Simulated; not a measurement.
Values are calculated unless marked as measured or tabulated.
All-electron atom: No3+ in [Rn] 5f13.

Code: a radial shooting solver on a logarithmic mesh with Libxc functionals. Model: Dirac Kohn-Sham, OLYP, spin-unpolarised, spherical densities, finite nucleus; open shells fill j = l - 1/2 first; Fermi nuclear charge, rms radius 5.9 fm (estimated from 0.836 A^(1/3) + 0.57 fm).

Energy parts (hartree):
| part | energy |
|---|---|
| total | -36769.1942 |
| kinetic | 48018.7714 |
| electron-nucleus | -97607.4478 |
| Hartree | 13413.3033 |
| exchange-correlation | -593.8211 |

Orbitals (lengths in bohr, moments of r in powers of bohr; r(max) is where P^2 peaks):
| orbital | occ. | eigenvalue (hartree) | r(max) | <1/r> |
|---|---|---|---|---|
| 1s1/2 | 2 | -5493.471 | 0.006637 | 149.4 |
| 2s1/2 | 2 | -1069.986 | 0.04114 | 38.79 |
| 2p1/2 | 2 | -1037.440 | 0.02831 | 38.91 |
| 2p3/2 | 4 | -799.1551 | 0.03864 | 25.71 |
| 3s1/2 | 2 | -279.4747 | 0.1170 | 13.91 |
| 3p1/2 | 2 | -264.1472 | 0.1074 | 13.85 |
| 3p3/2 | 4 | -207.7667 | 0.1276 | 10.34 |
| 3d3/2 | 4 | -183.7000 | 0.09725 | 10.25 |
| 3d5/2 | 6 | -173.0296 | 0.1025 | 9.625 |
| 4s1/2 | 2 | -76.02492 | 0.2591 | 5.967 |
| 4p1/2 | 2 | -68.81060 | 0.2539 | 5.867 |
| 4p3/2 | 4 | -53.35548 | 0.2920 | 4.664 |
| 4d3/2 | 4 | -41.99637 | 0.2783 | 4.494 |
| 4d5/2 | 6 | -39.28244 | 0.2887 | 4.274 |
| 4f5/2 | 6 | -24.29880 | 0.2397 | 4.042 |
| 4f7/2 | 8 | -23.53498 | 0.2442 | 3.960 |
| 5s1/2 | 2 | -18.43918 | 0.5246 | 2.721 |
| 5p1/2 | 2 | -15.40865 | 0.5338 | 2.611 |
| 5p3/2 | 4 | -11.32753 | 0.6089 | 2.146 |
| 5d3/2 | 4 | -6.89672 | 0.6414 | 1.928 |
| 5d5/2 | 6 | -6.29620 | 0.6647 | 1.838 |
| 6s1/2 | 2 | -3.44512 | 1.094 | 1.135 |
| 6p1/2 | 2 | -2.51822 | 1.178 | 1.016 |
| 6p3/2 | 4 | -1.86185 | 1.391 | 0.8202 |
| 5f5/2 | 6 | -1.39624 | 0.7728 | 1.341 |
| 5f7/2 | 7 | -1.30492 | 0.7893 | 1.301 |
| 7s1/2 | 0 | -0.93765 | 2.705 | 0.4293 |
| 6d3/2 | 0 | -0.89422 | 1.828 | 0.5604 |
| 6d5/2 | 0 | -0.85114 | 1.928 | 0.5289 |
| 7p1/2 | 0 | -0.74408 | 3.116 | 0.3734 |
| 7p3/2 | 0 | -0.64947 | 3.498 | 0.3359 |

The highest occupied level is 5f7/2 at -35.509 eV. For comparison, the ionisation energy in NIST's Atomic Spectra Database is 41.5 eV (semi-empirical). In exact Kohn-Sham theory the highest level is minus the ionisation energy, but local and semilocal functionals leave it too shallow, through self-interaction and a potential that decays too fast; potentials with the right tail come closer.

Beside tabulated values, note that spin-unpolarised runs miss the spin-polarisation part of the exchange energy of open shells.

The calculation behind this took 0.28 s on one thread (processor not recorded).
